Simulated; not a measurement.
Mt, configuration [Rn] 5f14 6d7 7s2 (a chosen configuration; the ground configuration is not known).

All-electron calculation, Dirac Kohn-Sham, PBE, spin-unpolarised, spherical densities, point nucleus; open shells fill j = l - 1/2 first. Program: a radial shooting solver on a logarithmic mesh with Libxc functionals.

Energy parts (Ry):
total: -88135.6874
kinetic: 124487.5659
electron-nucleus: -242975.9063
Hartree: 31687.2041
exchange-correlation: -1334.5511

Orbitals (lengths in bohr, moments of r in powers of bohr; <r^-3> diverges for s and p1/2; r(max) is where P^2 peaks):
| orbital | occ. | eigenvalue (Ry) | r(max) | <r> | <r^-3> | <1/r> |
|---|---|---|---|---|---|---|
| 1s1/2 | 2 | -13151.52 | 0.005604 | 0.01026 | - | 178.2 |
| 2s1/2 | 2 | -2636.761 | 0.03629 | 0.04220 | - | 47.15 |
| 2p1/2 | 2 | -2551.618 | 0.02420 | 0.03314 | - | 46.77 |
| 2p3/2 | 4 | -1865.328 | 0.03572 | 0.04605 | 66660 | 27.82 |
| 3s1/2 | 2 | -700.0611 | 0.1042 | 0.1116 | - | 16.53 |
| 3p1/2 | 2 | -662.3218 | 0.09537 | 0.1037 | - | 16.35 |
| 3p3/2 | 4 | -497.3389 | 0.1178 | 0.1268 | 17880 | 11.29 |
| 3d3/2 | 4 | -443.6396 | 0.08924 | 0.1082 | 3232 | 11.20 |
| 3d5/2 | 6 | -414.6393 | 0.09477 | 0.1145 | 2203 | 10.41 |
| 4s1/2 | 2 | -196.3319 | 0.2310 | 0.2399 | - | 7.020 |
| 4p1/2 | 2 | -178.7260 | 0.2260 | 0.2362 | - | 6.874 |
| 4p3/2 | 4 | -132.2532 | 0.2673 | 0.2786 | 5169 | 5.157 |
| 4d3/2 | 4 | -106.3656 | 0.2534 | 0.2704 | 909.3 | 4.989 |
| 4d5/2 | 6 | -98.68690 | 0.2641 | 0.2818 | 598.2 | 4.710 |
| 4f5/2 | 6 | -64.65234 | 0.2169 | 0.2616 | 161.1 | 4.491 |
| 4f7/2 | 8 | -62.42029 | 0.2214 | 0.2669 | 146.7 | 4.387 |
| 5s1/2 | 2 | -49.11681 | 0.4625 | 0.4778 | - | 3.220 |
| 5p1/2 | 2 | -41.53239 | 0.4690 | 0.4882 | - | 3.093 |
| 5p3/2 | 4 | -28.55631 | 0.5477 | 0.5732 | 1434 | 2.428 |
| 5d3/2 | 4 | -17.93704 | 0.5691 | 0.6110 | 225.0 | 2.220 |
| 5d5/2 | 6 | -16.08314 | 0.5918 | 0.6373 | 144.7 | 2.105 |
| 6s1/2 | 2 | -8.20377 | 0.9315 | 0.9990 | - | 1.397 |
| 6p1/2 | 2 | -5.64401 | 0.9878 | 1.081 | - | 1.272 |
| 5f5/2 | 6 | -3.77355 | 0.6494 | 0.7684 | 27.06 | 1.699 |
| 5f7/2 | 8 | -3.41303 | 0.6627 | 0.7881 | 24.09 | 1.654 |
| 6p3/2 | 4 | -3.17878 | 1.190 | 1.331 | 251.0 | 0.9825 |
| 7s1/2 | 2 | -0.59476 | 2.275 | 2.694 | - | 0.4749 |
| 6d3/2 | 4 | -0.51418 | 1.489 | 1.901 | 20.68 | 0.6865 |
| 6d5/2 | 3 | -0.35490 | 1.591 | 2.093 | 11.76 | 0.6246 |

The highest occupied level is 6d5/2 at -4.829 eV. The density falls to 0.001 e/bohr^3 at r = 4.54 bohr.

Run time: the calculation behind this took 0.24 s on one thread (processor not recorded).
